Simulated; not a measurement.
Computed with an electronic-structure code on PBE0-D4/def2-TZVP structures; ΔE is electronic, products minus reactants. CCSD(T)/CBS is the MP2 limit (def2-TZVPP, def2-QZVPP) plus CCSD(T) − MP2 in def2-TZVPP, frozen cores. DFT in def2-TZVPP. B3LYP here is the variant with VWN-RPA as its local correlation; programs differ in this. Each species was taken in one conformer, which may not be the lowest.

Consider the substitution at a C–C bond: `C=COCCO` + `O[SiH2]S` → `OCO[SiH2]S` + `C=COC`.

`C=COCCO`:

```xyz
14

C    -2.114   -0.040   -1.088
C    -1.383   -0.953   -0.457
O    -0.220   -0.774    0.197
C     0.318    0.535    0.209
C     1.630    0.464    0.945
O     2.563   -0.359    0.291
H    -1.842    1.004   -1.153
H    -3.031   -0.353   -1.566
H    -1.684   -1.994   -0.409
H     0.474    0.878   -0.821
H    -0.375    1.223    0.711
H     1.449    0.123    1.974
H     2.066    1.465    0.996
H     2.148   -1.218    0.171
```

`O[SiH2]S`:

Z-matrix (Å, degrees):
```
Si
S 1 2.133
O 1 1.642 2 113.5
H 1 1.478 2 111.7 3 117.8
H 1 1.484 2 102.9 3 -122.0
H 2 1.344 1 94.6 3 -65.2
H 3 0.959 1 117.2 2 -51.2
```

`OCO[SiH2]S`:

Cartesian coordinates in Å:
```
O 1.211 0.085 1.183
C 0.813 -1.020 0.428
O -0.546 -0.980 0.098
Si -1.266 0.372 -0.517
S -0.091 1.345 -2.005
H 0.807 0.025 2.054
H 0.979 -1.960 0.963
H 1.424 -0.993 -0.479
H -1.579 1.331 0.569
H -2.496 -0.097 -1.188
H 0.744 1.893 -1.105
```

`C=COC`:

Z-matrix (Å, degrees):
```
C
O 1 1.408
H 1 1.095 2 111.0
H 1 1.089 2 106.6 3 119.3
H 1 1.095 2 111.0 3 -121.4
C 2 1.344 1 116.4 3 60.7
C 6 1.330 2 128.1 1 0.0
H 6 1.085 2 110.2 1 -180.0
H 7 1.081 6 123.6 2 -0.0
H 7 1.081 6 118.7 2 180.0
```

```csv
level,ΔE (eV)
PBE0-D4,0.29
B3LYP-D4,0.24
PBE,0.29
PBE0,0.31
```

What does CCSD(T)/CBS give? (Estimate.)

Computed: +0.33 eV. The listed levels differ from it by -0.04, -0.09, -0.04, -0.02 eV.

Largest T1 diagnostic among the species: 0.012.

In def2-TZVPP, CCSD(T) changes the Hartree–Fock value by +0.04 eV (the triples alone add −0.01 eV) and MP2 changes it by +0.07 eV. The D4 term adds −0.04 eV with B3LYP and −0.02 eV with PBE0; it sums over pairs of atoms, weighted by their polarisabilities, and B3LYP, whose exchange is more repulsive, gets the larger term.

CCSD(T)/CBS has its own doubt, a few kJ/mol and more with outer-core shells, so smaller differences from it don't rank the levels.

Wall-clock times of runs on species here (7 to 14 atoms): PBE0-D4/def2-TZVPP single point (4 runs), 1.8 to 4.7 s each on 2 to 4 threads, plus one NVIDIA H100 GPU for one of the runs; MP2/def2-QZVPP single point (4 runs), 3.6 to 31 s each on 2 to 4 threads, plus one NVIDIA H100 GPU for one of the runs; PBE0-D4/def2-TZVP relaxation (4 runs), 9 s to 2.3 min each on 2 to 4 threads, plus one NVIDIA H100 GPU for one of the runs; PBE0-D4/def2-TZVP vibrational analysis (2 runs), 1.9 to 2.3 min each on 2 threads. They ran on various AMD EPYC and Arm Neoverse processors (where recorded). Some hosts and some GPUs were shared, and the program was a development build.
